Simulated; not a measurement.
Values are calculated unless marked as measured or tabulated.
Species: the rutherfordium ion Rf5+. Configuration: [Rn] 5f13.

Level of theory: Dirac Kohn-Sham, PBEsol, spin-unpolarised, spherical densities, point nucleus; open shells fill j = l - 1/2 first (a radial shooting solver on a logarithmic mesh with Libxc functionals).

Energy parts (eV):
| part | energy |
|---|---|
| total | -1054845.39 |
| kinetic | 1415459.64 |
| electron-nucleus | -2833332.65 |
| Hartree | 379241.66 |
| exchange-correlation | -16214.04 |

Orbitals (lengths in bohr, moments of r in powers of bohr; <r^-3> diverges for s and p1/2):
orbital  occ.  eigenvalue (eV)  <r^-3>
1s1/2       2        -157795.5       -
2s1/2       2        -31004.40       -
2p1/2       2        -29983.78       -
2p3/2       4        -22777.08   55680
3s1/2       2        -8162.447       -
3p1/2       2        -7704.616       -
3p3/2       4        -5991.249   14590
3d3/2       4        -5314.670    2630
3d5/2       6        -4997.377    1863
4s1/2       2        -2266.819       -
4p1/2       2        -2054.684       -
4p3/2       4        -1581.277    4118
4d3/2       4        -1260.062   715.2
4d5/2       6        -1178.429   490.3
4f5/2       6        -755.1552   129.6
4f7/2       8        -731.9551   119.0
5s1/2       2        -582.1705       -
5p1/2       2        -492.9359       -
5p3/2       4        -365.5930    1100
5d3/2       4        -238.3753   166.8
5d5/2       6        -219.7811   111.8
6s1/2       2        -133.6950       -
6p1/2       2        -105.2849       -
6p3/2       4         -82.6057   186.7
5f5/2       6         -76.5004   18.37
5f7/2       7         -73.3548   16.45
6d3/2       0         -50.4298   18.93
6d5/2       0         -48.3432   12.60
7s1/2       0         -46.8552       -

The highest occupied level is 5f7/2 at -73.355 eV. For comparison, the ionisation energy in NIST's Atomic Spectra Database is 77 eV (theoretical). In exact Kohn-Sham theory the highest level is minus the ionisation energy, but local and semilocal functionals leave it too shallow, through self-interaction and a potential that decays too fast; potentials with the right tail come closer. Summed over all electrons, <r^2> = 39.98 bohr^2, which gives a Langevin (diamagnetic) susceptibility term of -31.7 x 10^-6 cm^3/mol. The density falls to 0.001 e/bohr^3 at r = 2.94 bohr.

Beside tabulated values, note that spin-unpolarised runs miss the spin-polarisation part of the exchange energy of open shells.

Cost: the calculation behind this needed 0.25 s (wall time) on one thread (processor not recorded).
